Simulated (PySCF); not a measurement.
Species: C₇H₁₃FO₂.
Structure used (PBE0-D3(BJ)/def2-SVP), in Å, numbered top down from 1:
```xyz
23
C7H13FO2 angstrom
C      0.4447    0.9701   -2.0473
O      0.2960   -0.2401   -1.3704
C     -0.5841   -0.1869   -0.2749
O     -0.8085   -1.4805    0.1518
C     -1.4760   -2.2881   -0.7824
C     -0.0788    0.6480    0.8824
C     -0.9957    1.7082    1.4051
C      1.1205    0.4045    1.4262
C      2.1278   -0.6198    1.0610
F      1.5286    1.1588    2.4638
H     -0.5280    1.3636   -2.4044
H      1.0875    0.7882   -2.9195
H      0.9167    1.7453   -1.4150
H     -1.5413    0.2657   -0.6331
H     -0.8912   -2.4103   -1.7083
H     -2.4644   -1.8636   -1.0454
H     -1.6280   -3.2703   -0.3156
H     -0.5453    2.2502    2.2453
H     -1.9458    1.2661    1.7507
H     -1.2512    2.4389    0.6187
H      3.0731   -0.1326    0.7719
H      1.7736   -1.2431    0.2348
H      2.3404   -1.2540    1.9363
```

Level: PBE0/pcSseg-1 in PySCF, non-relativistic, on one gas-phase PBE0-D3(BJ)/def2-SVP geometry that isn't relaxed in the solvent. The solvent is an IEF-PCM continuum (van der Waals radii × 1.2). Specific hydrogen bonds and non-electrostatic terms are outside this model.

Gas phase at PBE0/pcSseg-1: HOMO -6.73 eV, LUMO 0.51 eV, dipole 2.22 D.

Problem. What does the continuum do to the energy, the frontier levels and the dipole at PBE0/pcSseg-1 in cyclohexane and acetonitrile?

Solution. 
```tsv
solvent	ε	E(solvent) − E(gas) (kcal/mol)	polarisation term (kcal/mol)	distortion of the solute (kcal/mol)	HOMO (eV)	LUMO (eV)	dipole (D)
cyclohexane	2.017	-1.84	-1.93	0.09	-6.75	0.50	2.47
acetonitrile	35.69	-4.87	-5.65	0.78	-6.83	0.44	2.94
```

The first energy column is the sum of the next two and covers electrostatics alone. From cyclohexane to acetonitrile the lowering changes by a factor 2.65, Onsager's factor (ε − 1)/(2ε + 1) by 2.37 and ε itself by 17.7.

Problem. Which radius a makes the point-dipole formula ΔE = −[(ε − 1)/(2ε + 1)]·μ²/a³ give the value in acetonitrile, with the gas-phase dipole?

Solution. μ = 0.874 au and |ΔE| = 0.00776 Eh give a = 1.91 Å; the farthest nucleus lies 3.67 Å from the centroid of the nuclei, so such a sphere wouldn't even hold the nuclei. The formula assumes a rigid point dipole at the centre of a sphere.

Problem. Give the dipole vector in the frame of the coordinates (D, pointing from negative to positive charge), gas and acetonitrile.

Solution. Gas (-0.96, 0.28, -1.98), solvent (-1.42, 0.61, -2.50). Its length changes by +32 % and its direction by 6°.

Problem. Which Hirshfeld charges (PBE0/pcSseg-1) respond most in acetonitrile (means over atoms taken as equivalent)?

Solution. 
| atoms | environment | gas (e) | solvent (e) | change |
| --- | --- | --- | --- | --- |
| O2/O4 | ether oxygen | -0.131 | -0.144 | -0.013 |
| H14 | methine hydrogen | +0.024 | +0.035 | +0.011 |
| F10 | vinyl fluorine | -0.079 | -0.089 | -0.010 |
| C8 | vinylic C–F carbon | +0.094 | +0.086 | -0.008 |
| H11 (×6) | methyl hydrogen | +0.039 | +0.043 | +0.004 |
| H18/H19/H20 | methyl hydrogen | +0.041 | +0.044 | +0.003 |
| C9 | allylic carbon | -0.128 | -0.131 | -0.003 |
| H21/H22/H23 | methyl hydrogen | +0.046 | +0.047 | +0.001 |
| C6 | fully substituted alkene carbon | -0.046 | -0.047 | -0.001 |
| C1/C5 | methoxy carbon | -0.042 | -0.043 | -0.001 |
| C3 | sp3 carbon bearing two oxygens | +0.111 | +0.111 | 0.000 |
| C7 | allylic carbon | -0.123 | -0.123 | 0.000 |

Problem. Which Mayer bond orders change most in acetonitrile?

Solution. 
```
  bond  length (Å)    gas  solvent  change
C8–F10       1.346  0.903    0.889  -0.014
 C3–O4       1.381  0.977    0.964  -0.013
 C1–O2       1.395  0.938    0.926  -0.012
 O4–C5       1.404  0.922    0.911  -0.011
 O2–C3       1.406  0.895    0.891  -0.004
C7–H19       1.103  0.951    0.947  -0.004
C7–H20       1.103  0.948    0.944  -0.004
C9–H23       1.102  0.935    0.931  -0.004
```

The run took 61 s wall on one thread, Arm Neoverse V2 (aarch64) (shared host), and the process peaked at 1.3 GiB of memory. This is the whole shielding run at PBE0/pcSseg-1 in acetonitrile, SCF included.
